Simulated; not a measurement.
Born–Oppenheimer molecular dynamics of C₂H₉BS (13 atoms, charge 0, multiplicity 1). It starts at the highest image of a converged band. Of that band: Neighbouring images differ by up to 1.9 eV, so the band resolves the path poorly. A vibrational analysis at the climbing image gives one clearly imaginary mode, 1514i cm⁻¹: a first-order saddle point.

These are results of RHF/6-31G* in the program, not measurements.

```
ensemble                      : NVE (velocity Verlet)
time step                     : 0.5 fs
steps asked                   : 200
starting velocities drawn for : 100 K
seed                          : 6835
```

First frame:

```xyz
13
Properties=species:S:1:pos:R:3
B -0.035 0.275 0.053
H -0.124 -0.277 1.230
C 1.413 -0.010 -0.545
H 1.494 -1.058 -0.828
H 1.582 0.580 -1.443
H 2.226 0.199 0.144
C -1.401 0.021 -0.730
H -1.495 -1.034 -0.979
H -2.289 0.301 -0.170
H -1.414 0.577 -1.664
S -0.147 2.278 0.815
H 1.137 2.461 1.097
H -0.157 0.751 1.382
```

Question: How far do the bonds stretch over the last three quarters of this one trajectory? (Pairs bonded in most of those frames.)

Answer: 
```csv
bond,mean (Å),spread (Å),shortest,longest
B1–C3,1.594,0.047,1.49,1.65
B1–C7,1.593,0.035,1.53,1.65
B1–S11,1.826,0.070,1.71,1.94
H2–H13,0.732,0.007,0.72,0.74
C3–H4,1.087,0.005,1.08,1.10
C3–H5,1.093,0.009,1.08,1.11
C3–H6,1.087,0.009,1.07,1.10
C7–H8,1.091,0.008,1.07,1.11
C7–H9,1.088,0.007,1.07,1.10
C7–H10,1.091,0.020,1.06,1.13
S11–H12,1.328,0.016,1.30,1.35
```

Mean temperature of the second half: 1272 K. The conserved energy stayed within 0.078 meV per atom of its start (net change 0.044 meV per atom), so the integration is sound. The kinetic energy rose, since the run started high on the potential surface and went downhill. It ends in pieces (C2H7BS + H2), so much of that is their flight and rotation, not heat. A run of 0.1 ps of so small a system gives no equilibrium averages. The orbitals stay closed-shell, which can raise the energy where a bond breaks towards radicals; this wasn't checked here.

Time of the run: 5.7 min on 1 thread of Arm Neoverse V1, on a shared host, peak memory 0.15 GiB.
